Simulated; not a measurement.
Reactions of CH3AlFN, SMILES `N=[CH][AlH][F]`.

Computed with an electronic-structure code on PBE0-D4/def2-TZVP structures; ΔE is electronic, products minus reactants. CCSD(T)/CBS adds triple-zeta CCSD(T) − MP2 to the extrapolated MP2 energy (def2 sets, frozen cores). This one scheme is used for every species. Elements past krypton have def2 core potentials. For Ga, Mo, Sn outer-core shells are correlated without core-valence functions, which leaves a few kJ/mol of doubt a bond. Scalar relativity is left out up to krypton. One conformer a species, not always the lowest. Close contacts that the SMILES don't draw, and that count in the energies: Cl···Al 2.50 Å in `[SiH3][CH2][AlH][SiH2]Cl`; Al···F 1.96 Å in `FC[S][AlH][F]`.

```json
{"reaction": "`N=[CH][AlH][F]` + `[SiH3][CH2][AlH][SiH2]Cl` → `[F][AlH][SiH2]Cl` + `N=[CH][AlH][CH2][SiH3]`", "CCSD/CBS(def2) (kJ/mol)": "-5", "MP2/CBS(def2) (kJ/mol)": "1"}
{"reaction": "`N=[CH][AlH][F]` + `[CH3][Mo]([NH2])(=[S])=[S]` → `N=[CH][AlH][NH2]` + `[CH3][Mo]([F])(=[S])=[S]`", "CCSD/CBS(def2) (kJ/mol)": "58", "MP2/CBS(def2) (kJ/mol)": "67"}
{"reaction": "`N=[CH][AlH][F]` + `C[CH](C)[GaH][CH](C)C` → `N=[CH][AlH2]` + `C[CH](C)[Ga]([F])[CH](C)C`", "CCSD/CBS(def2) (kJ/mol)": "78", "MP2/CBS(def2) (kJ/mol)": "81"}
{"reaction": "`N=[CH][AlH][F]` + `[F][AlH][SH]` → `N=[CH][Al]([F])[SH]` + `[F][AlH2]`", "CCSD/CBS(def2) (kJ/mol)": "-6", "MP2/CBS(def2) (kJ/mol)": "-9"}
{"reaction": "`N=[CH][AlH][F]` + `ClCCCCl` → `[F][AlH][CH2]CCl` + `N=CCCl`", "CCSD/CBS(def2) (kJ/mol)": "-21", "MP2/CBS(def2) (kJ/mol)": "-24"}
{"reaction": "`N=[CH][AlH][F]` + `[CH3][Ga]([F])[SH]` → `N=[CH][Al]([F])[SH]` + `[CH3][GaH][F]`", "CCSD/CBS(def2) (kJ/mol)": "-28", "MP2/CBS(def2) (kJ/mol)": "-29"}
{"reaction": "`N=[CH][AlH][F]` + `CN[SiH3]` → `C[N]([SiH3])[AlH][F]` + `C=N`", "CCSD/CBS(def2) (kJ/mol)": "-113", "MP2/CBS(def2) (kJ/mol)": "-117"}
{"reaction": "`N=[CH][AlH][F]` + `[OH][Sn]([OH])([OH])[F]` → `N=[CH][AlH][OH]` + `[OH][Sn]([OH])([F])[F]`", "CCSD/CBS(def2) (kJ/mol)": "24", "MP2/CBS(def2) (kJ/mol)": "25"}
{"reaction": "`N=[CH][AlH][F]` + `[CH3][Al]([OH])[SH]` → `[OH][Al]([SH])[AlH][F]` + `CC=N`", "CCSD/CBS(def2) (kJ/mol)": "2", "MP2/CBS(def2) (kJ/mol)": "11"}
{"reaction": "`N=[CH][AlH][F]` + `C[SiH2]SCF` → `FC[S][AlH][F]` + `C[SiH2]C=N`", "CCSD/CBS(def2) (kJ/mol)": "-68", "MP2/CBS(def2) (kJ/mol)": "-68"}
```

(1) Give the CCSD(T)/CBS values in the same order. (An estimate is asked.)

Largest T1 diagnostic: 0.025, for `[CH3][Mo]([F])(=[S])=[S]`, so its coupled-cluster energy is less sure.

Results:

(1) Computed: 0, 59, 78, -7, -21, -27, -113, 24, 3, -69 kJ/mol.

Wall times of runs on species here (4 to 22 atoms): PBE0-D4/def2-TZVP relaxation (30 runs), 1.4 s to 2.1 min each on 2 to 5 threads, plus one NVIDIA H100 GPU for 2 of the runs; PBE0-D4/def2-TZVP vibrational analysis (24 runs), 3 s to 3.4 min each on 2 to 4 threads. They ran on various AMD EPYC, Arm Neoverse and Intel Xeon processors (where recorded). Some hosts and some GPUs were shared, so the times are rough. The program was a development build.
